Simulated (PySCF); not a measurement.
## Th⁸²⁺: ionisation energy

Th⁸²⁺ [He] 2s2 2p4 (3P) → Th⁸³⁺ [He] 2s2 2p3 (4S), as a difference of total energies. Calculation: PySCF 2.14, in an uncontracted even-tempered set (18 s from 66 bohr⁻², ratio 2.2; 13 p from 86 bohr⁻², ratio 2.2; 5 d from 330 bohr⁻², ratio 2.4; 5 f from 500 bohr⁻², ratio 2.4; 4 g from 750 bohr⁻², ratio 2.4); the spin-free X2C one-electron Hamiltonian (Gaussian nucleus). Correlated levels: nothing frozen; virtual orbitals above 40 to 60 times the deepest correlated orbital energy dropped. The calculations carry no spin-orbit coupling.

| method | ionisation energy (eV) |
| --- | --- |
| UHF | 25954.5 |
| LDA | 25942.5 |
| PBE | 25958.5 |
| PBE0 | 25957.9 |
| r2SCAN | 25962.6 |
| M06 | 25955.1 |
| M06-2X | 25952.8 |
| MP2 (all electrons) | 25956.5 |
| SCS-MP2 (all electrons) | 25956.6 |

Spin-orbit coupling is strong in these open shells (close to jj coupling). The scalar numbers leave it out and a first-order estimate fails, so it can dominate the gap to the real levels.

For this ion Breit and QED terms and the two-electron picture change, all absent here, outweigh the differences among the correlated methods.

For comparison: 24940 ± 170 eV (theoretical estimate listed by NIST; NIST Atomic Spectra Database, ionization energies).
